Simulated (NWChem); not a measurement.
```csv
,SMILES,formula,geometry optimised at
A,[NH2][Zn][OH],ZnNH3O,PBE0/def2-SVP
B,[Ag](<-[NH3])[SH],AgNH4S,PBE0/def2-SVP
C,B(P)OC,CH6BOP,PBE-D3(BJ)/def2-SVP
D,CS[Te][SiH3],CH6SSiTe,PBE-D3(BJ)/def2-SVP
```

**Question.** Rank by dipole moment, lowest first, as NWChem gives it at B3LYP/def2-SVP; def2 core potentials past Kr. Flexible species stand in one conformer each, which need not be the lowest.

**Answer.** D (1.42 D), C (1.77 D), A (2.69 D), B (8.30 D)
